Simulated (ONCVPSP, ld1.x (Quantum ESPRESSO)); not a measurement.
# Hardness and transferability of assorted potentials

Generated with ld1.x 7.5 (TM, RRKJ, ultrasoft, PAW), atompaw 4.2 or ONCVPSP 4.0.1. The cutoff is in Ry: for ld1.x and atompaw files where the sum of valence levels is converged to 10 mRy in a Bessel basis, for ONCV files where the hardest occupied wave has 1 mHa per electron of residual kinetic energy. The error is the largest all-electron minus pseudo excitation energy over each file’s own four to seven test configurations (ionisations up to +4, promotions, holes and added fractions of an electron), all of which were solved. The labels leave out finer settings (local radius, basis sizes, second energies), which also bear on the numbers. Spin-polarised tests are not counted. The rows are a selection from randomly drawn settings: files with unsolved tests, undetermined cutoffs or missed reference levels are left out.

A true bound ghost makes a file unfit for plane-wave use even where its test errors are small: the radial tests pick states by their node count and pass the ghost by.

| element | potential | cutoff (Ry) | largest error (meV) | bound ghosts |
| --- | --- | --- | --- | --- |
| Be | ONCV, PBE, scalar-relativistic, rc 0.70/3.40 (sp), local smoothed, core correction no, reference 1s2 2s1 2p1, qcut 16.4/4.4, projectors 2/2 | 209 | +111 | none |
| Cl | PAW, LDA (PZ), scalar-relativistic, rc 1.20/1.50 (sp), local smoothed, core correction yes, reference 3s2 3p4 | 30 | -77 | none |
| V | TM semilocal, LDA (PZ), non-relativistic, rc 1.84/2.55/1.60 (spd), local p, core correction yes, reference 3d3 4s1.75 4p0 | 80 | -121 | none |
| Rb | PAW, LDA (PZ), scalar-relativistic, rc 2.25/2.55/4.65 (spd), local smoothed, core correction yes, reference 4s2 4p6 4d0 5s0.5 5p0.5 | 12 | -5.9 | none |
| Sn | ONCV, BLYP, fully relativistic, rc 1.55/1.75/1.60 (spd), local smoothed, core correction no, reference 4s2 4p6 4d10 5s2 5p2, qcut 7.8/9.4/9.2, projectors 2/2/3 | 70 | -2.1 | none |
| Os | ONCV, PBE, scalar-relativistic, rc 1.60/1.60/2.05 (spd), local smoothed, core correction no, reference 5s2 5p6 5d6.5 6s1.5, qcut 7.4/7.7/7.9, projectors 2/2/3 | 42 | -27 | none |
| Bk | ONCV, PBE, scalar-relativistic, rc 2.20/2.60/3.55/1.20 (spdf), local f, core correction yes, reference 5f8 6s2 6p6 6d1 7s2, qcut 5.6/4.2/3.5/12.2, projectors 2/2/3/0 | 128 | -93 | s, p |

Question: Fill in the row for Mn: ultrasoft, LDA (PZ), scalar-relativistic, rc 2.92/3.10/1.45 (spd), local smoothed, core correction yes, reference 3d5 4s2 4p0.

Answer: cutoff 50 Ry, largest error -232 meV, bound ghosts: none.

Question: Fill in the row for Ra: ONCV, PBE, fully relativistic, rc 2.65/2.10/2.10 (spd), local d, core correction yes, reference 6s2 6p6 7s1.5, qcut 4.9/3.2/4.1, projectors 3/3/0.

Answer: cutoff 54 Ry, largest error +1.0 meV, bound ghosts: none.

Timing: 9 timed runs behind this took 2.5 to 10 s of wall time each (median 4.4 s), on one thread (processor not recorded).
